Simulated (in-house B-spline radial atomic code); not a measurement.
Radial electron density of Fm5+, [Rn] 5f9. Level of theory: Dirac-Hartree-Fock, average of configuration, Fermi nucleus of rms radius 5.88517 fm; calculated with an all-electron radial atomic-structure program (B-spline basis).

Columns: r (bohr), 4πr²n(r) (electrons per bohr), bar.

```
  0.0002     4.17 #
0.000248    5.742 #
0.000309    7.876 ##
0.000383    10.62 ##
0.000476    14.25 ###
0.000591    18.94 ####
0.000734    24.98 ######
0.000912    32.65 #######
 0.00113    42.12 #########
 0.00141    54.11 ############
 0.00175    68.12 ###############
 0.00217    84.21 ###################
  0.0027    102.3 #######################
 0.00335    120.8 ###########################
 0.00416    138.4 ###############################
 0.00517    152.9 ##################################
 0.00642    161.7 ####################################
 0.00797    163.2 ####################################
  0.0099    157.5 ###################################
  0.0123      148 #################################
  0.0153    141.5 ################################
   0.019    145.4 ################################
  0.0236    162.3 ####################################
  0.0293      185 #########################################
  0.0364    197.6 ############################################
  0.0452    188.5 ##########################################
  0.0561    167.7 #####################################
  0.0697    162.2 ####################################
  0.0866    182.3 #########################################
   0.108    195.5 ############################################
   0.134    168.7 ######################################
   0.166    131.7 #############################
   0.206    132.2 #############################
   0.256    146.9 #################################
   0.318    120.9 ###########################
   0.395    73.48 ################
   0.491    52.84 ############
   0.609    50.57 ###########
   0.757    41.15 #########
    0.94    27.93 ######
    1.17    18.41 ####
    1.45    11.21 ##
     1.8    5.175 #
    2.24    1.561 
    2.78   0.2849 
    3.45  0.02751 
    4.29 0.001165 
    5.33 1.844e-05
```

On this grid the curve has 4 maxima, near 0.00797, 0.0364, 0.108, 0.256 bohr.

The 6p3/2 radial function P(r) = rR(r), positive near the nucleus, with its small component Q(r) (sign convention: Q ≈ (P' + κP/r)/2c):

| r (bohr) | P | Q |
| --- | --- | --- |
| 0.000734 | 0.00103 | -0.0001951 |
| 0.00113 | 0.002254 | -0.0004278 |
| 0.00175 | 0.004929 | -0.0009382 |
| 0.0027 | 0.01052 | -0.002011 |
| 0.00416 | 0.0218 | -0.004198 |
| 0.00642 | 0.04342 | -0.008466 |
| 0.0099 | 0.08067 | -0.0161 |
| 0.0153 | 0.1343 | -0.02804 |
| 0.0236 | 0.183 | -0.04211 |
| 0.0364 | 0.164 | -0.04927 |
| 0.0697 | -0.1241 | -0.0164 |
| 0.108 | -0.2521 | 0.02251 |
| 0.166 | 0.06473 | 0.02164 |
| 0.256 | 0.3541 | -0.01358 |
| 0.395 | -0.1961 | -0.01256 |
| 0.609 | -0.4703 | 0.01174 |
| 0.94 | 0.4637 | 0.005722 |
| 1.45 | 0.9707 | -0.005588 |
| 2.24 | 0.4837 | -0.003866 |
| 3.45 | 0.07187 | -0.0006163 |
| 5.33 | 0.001919 | -1.695e-05 |

Cost: a run of the calculation behind this needed 1.9 s (wall time) on one thread (processor not recorded).
